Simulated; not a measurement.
Task: U II, configuration [Rn] 5f2 6d1 7s2 (not the ground configuration). All-electron calculation, Dirac Kohn-Sham, PBE, spin-unpolarised, spherical densities, finite nucleus; open shells fill j = l - 1/2 first; Fermi nuclear charge, rms radius 5.8571 fm. Program: a radial shooting solver on a logarithmic mesh with Libxc functionals. Some entries of the table are withheld. Estimate them.

| orbital | occ. | eigenvalue (eV) | <1/r> (bohr^-1) | r(max) (bohr) |
|---|---|---|---|---|
| 1s1/2 | 2 | -115656.9 | 122.4 | 0.008131 |
| 2s1/2 | 2 | -21611.74 | 30.96 | 0.04858 |
| 2p1/2 | 2 | -20862.51 | 30.95 | 0.03464 |
| 2p3/2 | 4 | -17035.90 | 22.79 | 0.04357 |
| 3s1/2 | 2 | -5464.591 | 11.27 | 0.1371 |
| 3p1/2 | 2 | -5118.818 | 11.19 | (1) |
| 3p3/2 | 4 | -4237.223 | 9.030 | (2) |
| 3d3/2 | 4 | (3) | 8.933 | 0.1112 |
| 3d5/2 | 6 | (4) | 8.498 | 0.1159 |
| 4s1/2 | 2 | -1401.079 | 4.831 | 0.3051 |
| 4p1/2 | 2 | -1244.297 | 4.724 | 0.3009 |
| 4p3/2 | 4 | -1014.466 | 3.983 | 0.3354 |
| 4d3/2 | 4 | (5) | 3.803 | 0.3232 |
| 4d5/2 | 6 | (6) | 3.650 | 0.3331 |
| 4f5/2 | 6 | -389.2096 | 3.382 | 0.2835 |
| 4f7/2 | 8 | -378.1931 | 3.325 | 0.2878 |
| 5s1/2 | 2 | -320.2180 | 2.142 | 0.6346 |
| 5p1/2 | 2 | -259.2119 | 2.032 | 0.6528 |
| 5p3/2 | 4 | -204.8153 | 1.759 | 0.7244 |
| 5d3/2 | 4 | -114.9337 | 1.538 | 0.7832 |
| 5d5/2 | 6 | -106.8247 | 1.481 | 0.8066 |
| 6s1/2 | 2 | -57.7017 | 0.9147 | 1.345 |
| 6p1/2 | 2 | -39.6834 | 0.8146 | 1.463 |
| 6p3/2 | 4 | -30.2932 | 0.7020 | 1.647 |
| 5f5/2 | 2 | -14.0932 | 0.9675 | 1.038 |
| 5f7/2 | 0 | -13.1698 | 0.9442 | 1.057 |
| 7s1/2 | 2 | -10.4140 | 0.3512 | 3.221 |
| 6d3/2 | 1 | -10.1267 | 0.4783 | 2.185 |
| 6d5/2 | 0 | -9.4070 | 0.4561 | 2.279 |

Result: 
(1) 3p1/2 r(max) (bohr): 0.1268
(2) 3p3/2 r(max) (bohr): 0.1446
(3) 3d3/2 eigenvalue (eV): -3681.157
(4) 3d5/2 eigenvalue (eV): -3502.227
(5) 4d3/2 eigenvalue (eV): -762.5023
(6) 4d5/2 eigenvalue (eV): -720.2141

The run behind this took 0.22 s of wall time on one thread (processor not recorded).
